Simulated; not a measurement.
Isoelectronic series with 35 electrons, all held in the configuration [Ar] 3d10 4s2 4p5, which need not be the ground one along the series. All-electron calculation, scalar-relativistic Kohn-Sham, r2SCAN, spin-unpolarised, spherical densities, finite nucleus; meta-GGA in the generalised Kohn-Sham scheme; Fermi nuclear charge, rms radius of each element as measured or else 0.836 A^(1/3) + 0.57 fm. Program: a radial shooting solver on a logarithmic mesh with Libxc functionals. Total energies (hartree) and mean radii <r> (bohr):

\begin{tabular}{lrrrrr}
ion & E (hartree) & 4p & 4s & 3d & 3p \\ \hline
Br & -2606.83657 & 2.092 & 1.687 & 0.5901 & 0.5633 \\
Tc8+ & -4269.13736 & 1.067 & 1.000 & 0.3967 & 0.4145 \\
Sb16+ & -6386.02569 & 0.7537 & 0.7254 & 0.3013 & 0.3255 \\
Pr24+ & -8976.2178 & 0.5863 & 0.5697 & 0.2433 & 0.2669 \\
Ho32+ & -12065.5188 & 0.4799 & 0.4676 & 0.2040 & 0.2255 \\
Re40+ & -15687.9745 & 0.4057 & 0.3946 & 0.1756 & 0.1945 \\
Bi48+ & -19888.2395 & 0.3506 & 0.3393 & 0.1539 & 0.1704 \\
Pa56+ & -24725.6873 & 0.3080 & 0.2956 & 0.1369 & 0.1512 \\
Es64+ & -30281.4110 & 0.2738 & 0.2597 & 0.1231 & 0.1354 \\
Bh72+ & -36669.2632 & 0.2458 & 0.2293 & 0.1117 & 0.1221 \\
Mc80+ & -44053.5490 & 0.2224 & 0.2030 & 0.1021 & 0.1108 \\
\end{tabular}

Run times: 11 timed runs behind this took 0.07 to 0.1 s of wall time each (median 0.08 s), on one thread (processor not recorded).
